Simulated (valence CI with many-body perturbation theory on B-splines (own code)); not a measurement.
**E1 line list for Fl XXXIV**

Calculated by valence CI with perturbative core correlation (CI+MBPT): three valence electrons over a frozen Dirac-Fock core [Xe] 4f14 5d10, radial functions for each j: 8 s, 8 p, 9 d, 9 f, 6 g, 3 h, 2 i, with the one-electron correlation potential Σ1 (screened to all orders), the two-electron term Σ2, the three-electron term Σ3, Breit, model QED; selected single and double excitations, second order for the rest, scaled by the run's own slope (own B-spline code, finite nucleus).

No measured spectrum was set against this ion. As an estimate, large intervals hold to a few tenths of a per cent, small ones and those within an open d or f shell to about a per cent. The start configuration was taken from a lighter ion of the sequence.

Lines 1 to 50 of 183 in falling wavelength, among levels below 369720 cm⁻¹, chosen from the strongest by gf and those to the six lowest levels. Wavelengths and rates use the calculated energies. Electric multipoles are in the length gauge, E1 and E2 with the static RPA response of the core. Weak lines are less certain than strong ones. Lines between different terms over intervals too small for the method are left out, as are lines whose strength nearly cancels. Where a level lies close to another of its J and parity, the split of strength between their lines is uncertain. The highest levels of a list are the least certain.

Levels are named by their leading jj configuration (3d3/2^4 stands for four electrons in 3d with j = 3/2), which in mixed levels can hold well under half, so a name can repeat and another be missing. Letters in brackets count levels of one name in rising energy.

| λ vac (Å) | Upper | Lower | A (s⁻¹) | S (a.u.) with core polarisation | S without |
| --- | --- | --- | --- | --- | --- |
| 8893 | (5f5/2 5f7/2 6s) J=13/2 | (5f7/2^3) J=11/2 | 5.40e+01 | 2.63e-04 | 3.99e-04 |
| 4200 | (5f7/2^3) J=5/2 | (5f5/2 5f7/2 6s) J=5/2 [b] | 5.68e+02 | 1.25e-04 | 1.90e-04 |
| 2529 | (5f7/2^3) J=5/2 | (5f5/2 5f7/2 6s) J=7/2 [b] | 8.90e+02 | 4.26e-05 | 6.45e-05 |
| 2435 | (5f5/2^2 6s) J=1/2 | (5f5/2 5f7/2^2) J=1/2 | 7.04e+03 | 1.00e-04 | 1.52e-04 |
| 2361 | (5f5/2 5f7/2 6s) J=7/2 [b] | (5f5/2 5f7/2^2) J=9/2 [c] | 2.02e+03 | 1.05e-04 | 1.58e-04 |
| 2243 | (5f7/2^2 6s) J=7/2 | (5f7/2^3) J=5/2 | 1.61e+03 | 7.18e-05 | 1.09e-04 |
| 2188 | (5f5/2 5f7/2 6s) J=9/2 [b] | (5f5/2 5f7/2^2) J=7/2 [b] | 1.13e+03 | 5.86e-05 | 9.04e-05 |
| 2154 | (5f5/2 5f7/2 6s) J=5/2 [a] | (5f5/2 5f7/2^2) J=7/2 [b] | 1.90e+03 | 5.63e-05 | 8.54e-05 |
| 2133 | (5f5/2^2 6s) J=9/2 | (5f5/2^2 5f7/2) J=9/2 [b] | 8.48e+02 | 4.06e-05 | 5.88e-05 |
| 1962 | (5f5/2 5f7/2 6s) J=7/2 [b] | (5f5/2 5f7/2^2) J=7/2 [b] | 1.92e+03 | 5.74e-05 | 8.62e-05 |
| 1880 | (5f7/2^3) J=5/2 | (5f5/2 5f7/2 6s) J=7/2 [a] | 2.37e+03 | 4.66e-05 | 7.14e-05 |
| 1777 | (5f5/2 5f7/2 6s) J=9/2 [a] | (5f5/2 5f7/2^2) J=11/2 [b] | 3.97e+03 | 1.10e-04 | 1.67e-04 |
| 1767 | (5f5/2^2 6s) J=9/2 | (5f5/2^2 5f7/2) J=11/2 [b] | 1.61e+03 | 4.40e-05 | 6.41e-05 |
| 1756 | (5f7/2^3) J=7/2 | (5f5/2 5f7/2 6s) J=9/2 [b] | 4.03e+03 | 8.62e-05 | 1.31e-04 |
| 1708 | (5f5/2 5f7/2^2) J=7/2 [c] | (5f5/2^2 6s) J=9/2 | 1.96e+04 | 3.85e-04 | 5.82e-04 |
| 1628 | (5f5/2 5f7/2 6s) J=5/2 [a] | (5f5/2 5f7/2^2) J=3/2 [b] | 4.33e+03 | 5.54e-05 | 8.27e-05 |
| 1598 | (5f5/2 5f7/2 6s) J=11/2 [b] | (5f5/2 5f7/2^2) J=9/2 [c] | 3.79e+03 | 9.15e-05 | 1.40e-04 |
| 1499 | (5f5/2 5f7/2 6s) J=5/2 [b] | (5f5/2 5f7/2^2) J=7/2 [b] | 7.13e+03 | 7.12e-05 | 1.06e-04 |
| 1477 | (5f5/2 5f7/2 6s) J=9/2 [b] | (5f5/2 5f7/2^2) J=11/2 [b] | 8.78e+03 | 1.40e-04 | 2.04e-04 |
| 1456 | (5f5/2 5f7/2^2) J=7/2 [c] | (5f5/2^2 6s) J=7/2 | 4.33e+03 | 5.27e-05 | 8.11e-05 |
| 1438 | (5f7/2^2 6s) J=13/2 | (5f7/2^3) J=11/2 | 4.16e+03 | 8.54e-05 | 1.28e-04 |
| 1404 | (5f7/2^2 6s) J=9/2 | (5f7/2^3) J=11/2 | 2.41e+03 | 3.29e-05 | 4.69e-05 |
| 1389 | (5f5/2^2 6s) J=7/2 | (5f5/2^2 5f7/2) J=5/2 [a] | 1.07e+02 | 1.13e-06 | 1.54e-06 |
| 1350 | (5f5/2^2 6s) J=5/2 | (5f5/2^2 5f7/2) J=3/2 [b] | 8.32e+03 | 6.06e-05 | 9.22e-05 |
| 1331 | (5f5/2 5f7/2 6s) J=9/2 [b] | (5f5/2 5f7/2^2) J=9/2 [b] | 6.29e+03 | 7.32e-05 | 1.09e-04 |
| 1307 | (5f5/2 5f7/2 6s) J=3/2 [a] | (5f5/2 5f7/2^2) J=5/2 [b] | 5.24e+03 | 2.31e-05 | 3.52e-05 |
| 1265 | (5f5/2 5f7/2 6s) J=7/2 [a] | (5f5/2 5f7/2^2) J=7/2 [a] | 3.25e+03 | 2.59e-05 | 3.75e-05 |
| 1244 | (5f5/2 5f7/2 6s) J=7/2 [b] | (5f5/2 5f7/2^2) J=9/2 [b] | 4.88e+03 | 3.71e-05 | 5.38e-05 |
| 1235 | (5f7/2^2 6s) J=9/2 | (5f7/2^3) J=9/2 | 3.90e+03 | 3.62e-05 | 6.00e-05 |
| 1224 | (5f5/2^2 6s) J=7/2 | (5f5/2^2 5f7/2) J=9/2 [a] | 2.60e+03 | 1.88e-05 | 2.75e-05 |
| 1224 | (5f5/2 5f7/2 6s) J=5/2 [b] | (5f5/2 5f7/2^2) J=3/2 [b] | 9.66e+03 | 5.25e-05 | 8.06e-05 |
| 1217 | (5f7/2^2 6s) J=11/2 | (5f7/2^3) J=11/2 | 1.87e+04 | 2.00e-04 | 2.98e-04 |
| 1217 | (5f5/2 5f7/2 6s) J=9/2 [a] | (5f5/2 5f7/2^2) J=9/2 [a] | 2.64e+03 | 2.34e-05 | 3.45e-05 |
| 1211 | (5f5/2 5f7/2 6s) J=9/2 [a] | (5f5/2^2 5f7/2) J=7/2 [c] | 3.73e+03 | 3.27e-05 | 4.81e-05 |
| 1204 | (5f5/2^2 6s) J=5/2 | (5f5/2^2 5f7/2) J=7/2 [b] | 6.03e+03 | 3.12e-05 | 4.46e-05 |
| 1143 | (5f5/2 5f7/2 6s) J=9/2 [b] | (5f5/2 5f7/2^2) J=7/2 [a] | 4.13e+03 | 3.05e-05 | 4.70e-05 |
| 1134 | (5f5/2 5f7/2 6s) J=9/2 [b] | (5f5/2 5f7/2^2) J=11/2 [a] | 3.99e+03 | 2.87e-05 | 4.32e-05 |
| 1122 | (5f7/2^2 6s) J=7/2 | (5f5/2 5f7/2^2) J=5/2 [c] | 1.43e+04 | 7.96e-05 | 1.22e-04 |
| 1121 | (5f5/2 5f7/2 6s) J=3/2 [b] | (5f5/2 5f7/2^2) J=5/2 [b] | 1.83e+04 | 5.07e-05 | 7.54e-05 |
| 1112 | (5f5/2 5f7/2 6s) J=11/2 [b] | (5f5/2 5f7/2^2) J=13/2 [b] | 4.20e+04 | 3.42e-04 | 5.08e-04 |
| 1111 | (5f5/2^2 6s) J=3/2 | (5f5/2^2 5f7/2) J=5/2 [a] | 1.77e+03 | 4.78e-06 | 7.42e-06 |
| 1091 | (5f7/2^2 6s) J=13/2 | (5f7/2^3) J=15/2 | 7.28e+03 | 6.52e-05 | 9.46e-05 |
| 1089 | (5f5/2^2 6s) J=9/2 | (5f5/2^2 5f7/2) J=9/2 [a] | 1.62e+03 | 1.03e-05 | 1.60e-05 |
| 1081 | (5f7/2^2 6s) J=7/2 | (5f7/2^3) J=9/2 | 2.86e+04 | 1.43e-04 | 2.17e-04 |
| 1073 | (5f5/2 5f7/2 6s) J=11/2 [b] | (5f5/2 5f7/2^2) J=11/2 [b] | 9.86e+03 | 7.22e-05 | 1.05e-04 |
| 1068 | (5f5/2 5f7/2 6s) J=9/2 [b] | (5f5/2 5f7/2^2) J=9/2 [a] | 5.06e+03 | 3.04e-05 | 4.86e-05 |
| 1064 | (5f5/2 5f7/2 6s) J=9/2 [b] | (5f5/2^2 5f7/2) J=7/2 [c] | 1.87e+04 | 1.11e-04 | 1.63e-04 |
| 1056 | (5f5/2 5f7/2 6s) J=5/2 [a] | (5f5/2^2 5f7/2) J=7/2 [c] | 3.52e+04 | 1.23e-04 | 1.82e-04 |
| 1033 | (5f5/2^2 6s) J=5/2 | (5f5/2^2 5f7/2) J=3/2 [a] | 5.98e+03 | 1.95e-05 | 2.86e-05 |
| 1026 | (5f5/2^2 6s) J=5/2 | (5f5/2^2 5f7/2) J=5/2 [a] | 2.54e+04 | 8.12e-05 | 1.19e-04 |

The calculation behind this took 2.9 min of wall time on one thread of Intel Xeon at 2.3 GHz. The host was shared with other jobs.
